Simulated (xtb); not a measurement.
FGe (SMILES [F][Ge]), doublet, geometry from GFN2-xTB, atoms displaced at random by about 0.06 Å a coordinate; xtb 6.7.1 with GFN2-xTB.

This input is right and runs as meant.

Input for xtb:
```
$ xtb mol.xyz --gfn 2 --chrg 0 --uhf 1 --ohess --json

# file mol.xyz
2

Ge     0.02080559    -0.04821822    -0.29291702
F      0.03713867     0.02964001     1.43469512
```

It converges to -6.67530 Eh.

Edit:
```diff
-$ xtb mol.xyz --gfn 2 --chrg 0 --uhf 1 --ohess --json
+$ xtb mol.xyz --gfn 3 --chrg 0 --uhf 1 --ohess --json
```

**Question.** Predict the outcome of the edited job.

**Answer.** --gfn 3 names no method. The program accepts it and gives the same energy as the correct input, -6.67530 Eh, so here the slip does no harm.

Edit:
```diff
-$ xtb mol.xyz --gfn 2 --chrg 0 --uhf 1 --ohess --json
+$ xtb mol.xyz --gfn 2 --chrg 0 --uhf 1 --ohess --gnf2 --json
```

**Question.** Predict the outcome of the edited job.

**Answer.** An option is misspelt. The program ignores the option; the run is otherwise unchanged.

Edit:
```diff
-$ xtb mol.xyz --gfn 2 --chrg 0 --uhf 1 --ohess --json
+$ xtb mol.xyz --gfn 2 --chrg 0 --uhf 1 --ohess --iterations 3 --json
```

**Question.** What happens when this is run?

**Answer.** --iterations 3 is too few SCF cycles. The run doesn't converge: `-1- scf: Self consistent charge iterator did not converge`.
